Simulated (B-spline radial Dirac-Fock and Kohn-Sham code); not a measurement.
**X-ray scattering factor of Xe⁴⁺**

System: xenon as Xe⁴⁺ in the configuration [Kr] 4d10 5s1 5p3 (not the ground configuration).

These are calculated numbers from a radial B-spline solver; the model is relativistic Hartree-Fock (Dirac-Fock) wave functions, averaged over the configuration. f₀ is the Fourier transform of the spherical electron density, S the Waller-Hartree incoherent function, and s = sin θ/λ. The electron scattering factor follows from the Mott-Bethe formula f_e = 0.023934 Å⁻¹·(Z − f₀)/s².

```
s (Å⁻¹)      f₀       S  f_e (Å)
      0  50.000   0.000        –
   0.04  49.628   0.446   65.398
   0.05  49.423   0.685   43.819
   0.07  48.890   1.286   24.962
   0.08  48.566   1.637   20.322
   0.11  47.400   2.818   13.055
   0.14  46.004   4.089    9.764
   0.18  43.924   5.762    7.443
   0.23  41.199   7.711    5.791
    0.3  37.506  10.191    4.386
   0.38  33.690  12.748    3.366
   0.49  29.166  15.883    2.476
   0.63  24.549  19.510    1.776
   0.82  20.226  23.897    1.202
   1.05  17.001  28.110    0.803
   1.35  13.917  31.927    0.526
   1.74  10.407  35.397    0.345
   2.24   7.279  38.669    0.223
   2.88   5.431  41.620    0.140
   3.71   4.320  44.168    0.086
   4.78   3.147  46.200    0.053
   6.16   2.053  47.601    0.033
   7.93   1.402  48.470    0.020
```

f₀ starts at the number of electrons, 50, and has fallen to half at s ≈ 0.62 Å⁻¹. The sum of ⟨r²⟩ over the electrons is 31.93 bohr². For an ion f_e diverges as s goes to zero, because of the net charge.
